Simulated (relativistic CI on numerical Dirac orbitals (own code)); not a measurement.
# Inner-shell lines of Og⁸⁷⁺

Method of calculation: Dirac-Coulomb-Breit CI, orbitals from a KLI potential per configuration, model QED (radiative potential, 1s self-energy scaled to tabulated hydrogen-like ionisation energies up to Z = 110 and extrapolated), unscaled Slater integrals (own radial code, finite nucleus).

Configuration list (outside the closed core 1s2 2s2 3s2 3p6 3d10): 2p⁶4s²4p, 2p⁵4s²4p4d, 2p⁵4s²4p5s, 2p⁵4s²4p5d, 2p⁶4s4p², 2p⁵4s4p²5s. Levels of other configurations are missing.

The table holds the strongest lines. The upper levels have an inner-shell vacancy. Auger decay, open to those above the ionisation limit, is not computed, and radiative decays to configurations outside the model are missing too. Absolute energies can be off by a few tenths of a per cent, so close lines can change order. LS names give the leading component, which can be well under half, for lower levels too. Brackets number the levels in order of energy.

```csv
λ (Å),Upper,Lower,A (s⁻¹),gA (s⁻¹)
0.414149,2p⁵4s²4p4d ⁴D3/2 [13],2p⁶4s²4p ²P°1/2 [1],3.14e+14,1.26e+15
0.410726,2p⁵4s²4p4d ²D5/2 [41],2p⁶4s²4p ²P°3/2 [3],4.29e+14,2.58e+15
0.410606,2p⁵4s²4p4d ²P3/2 [43],2p⁶4s²4p ²P°3/2 [3],5.63e+14,2.25e+15
0.41056,2p⁵4s²4p4d ²P1/2 [24],2p⁶4s²4p ²P°1/2 [1],4.96e+15,9.91e+15
0.410511,2p⁵4s²4p4d ²P1/2 [44],2p⁶4s²4p ²P°3/2 [3],1.15e+15,2.29e+15
0.410491,2p⁵4s²4p4d ²D3/2 [25],2p⁶4s²4p ²P°1/2 [1],4.87e+15,1.95e+16
0.410438,2p⁵4s²4p4d ²D5/2 [46],2p⁶4s²4p ²P°3/2 [3],3.54e+15,2.13e+16
0.410225,2p⁵4s²4p4d ²P3/2 [48],2p⁶4s²4p ²P°3/2 [3],3.13e+14,1.25e+15
0.410225,2p⁵4s²4p4d ²D5/2 [49],2p⁶4s²4p ²P°3/2 [3],1.02e+15,6.12e+15
0.410201,2p⁵4s²4p4d ²P3/2 [50],2p⁶4s²4p ²P°3/2 [3],4.01e+15,1.60e+16
0.410162,2p⁵4s²4p4d ²S1/2 [51],2p⁶4s²4p ²P°3/2 [3],3.83e+15,7.65e+15
0.388402,2p⁵4s²4p5s ²D5/2 [79],2p⁶4s²4p ²P°3/2 [3],1.91e+14,1.14e+15
0.376662,2p⁵4s²4p5d ²P1/2 [74],2p⁶4s²4p ²P°1/2 [1],2.33e+15,4.66e+15
0.376642,2p⁵4s²4p5d ²D3/2 [75],2p⁶4s²4p ²P°1/2 [1],2.30e+15,9.19e+15
0.376457,2p⁵4s²4p5d ²D5/2 [127],2p⁶4s²4p ²P°3/2 [3],1.10e+15,6.59e+15
0.376433,2p⁵4s²4p5d ²P3/2 [130],2p⁶4s²4p ²P°3/2 [3],1.86e+15,7.45e+15
0.376395,2p⁵4s²4p5d ²S1/2 [132],2p⁶4s²4p ²P°3/2 [3],2.15e+15,4.31e+15
0.376385,2p⁵4s²4p5d ²D5/2 [133],2p⁶4s²4p ²P°3/2 [3],7.67e+14,4.60e+15
0.376381,2p⁵4s²4p5d ²P3/2 [134],2p⁶4s²4p ²P°3/2 [3],4.40e+14,1.76e+15
0.376076,2p⁵4s²4p5d ²D5/2 [135],2p⁶4s²4p ²P°3/2 [3],4.54e+14,2.72e+15
0.278029,2p⁵4s²4p4d ²D3/2 [156],2p⁶4s²4p ²P°1/2 [1],3.77e+15,1.51e+16
0.277907,2p⁵4s²4p4d ⁴F5/2 [163],2p⁶4s²4p ²P°3/2 [3],2.27e+14,1.36e+15
0.277902,2p⁵4s²4p4d ²P1/2 [157],2p⁶4s²4p ²P°1/2 [1],4.16e+15,8.32e+15
0.277878,2p⁵4s²4p4d ⁴D3/2 [164],2p⁶4s²4p ²P°3/2 [3],1.39e+15,5.55e+15
0.277836,2p⁵4s²4p4d ⁴D3/2 [167],2p⁶4s²4p ²P°3/2 [3],2.79e+15,1.12e+16
0.277814,2p⁵4s²4p4d ⁴P1/2 [168],2p⁶4s²4p ²P°3/2 [3],4.00e+15,7.99e+15
0.277807,2p⁵4s²4p4d ²D5/2 [169],2p⁶4s²4p ²P°3/2 [3],3.93e+15,2.36e+16
0.277776,2p⁵4s²4p4d ²D3/2 [158],2p⁶4s²4p ²P°1/2 [1],3.94e+14,1.58e+15
0.261346,2p⁵4s²4p5d ²D3/2 [185],2p⁶4s²4p ²P°1/2 [1],1.30e+15,5.20e+15
0.261329,2p⁵4s²4p5d ²P1/2 [186],2p⁶4s²4p ²P°1/2 [1],2.05e+15,4.11e+15
0.261191,2p⁵4s²4p5d ⁴D3/2 [212],2p⁶4s²4p ²P°3/2 [3],8.15e+14,3.26e+15
0.261175,2p⁵4s²4p5d ⁴D3/2 [214],2p⁶4s²4p ²P°3/2 [3],1.22e+15,4.89e+15
0.261158,2p⁵4s²4p5d ²D5/2 [216],2p⁶4s²4p ²P°3/2 [3],1.88e+15,1.13e+16
0.261151,2p⁵4s²4p5d ⁴D1/2 [217],2p⁶4s²4p ²P°3/2 [3],1.48e+15,2.96e+15
0.261129,2p⁵4s²4p5d ²D3/2 [187],2p⁶4s²4p ²P°1/2 [1],7.33e+14,2.93e+15
```

The run behind this took 0.56 s of wall time on one thread (processor not recorded).
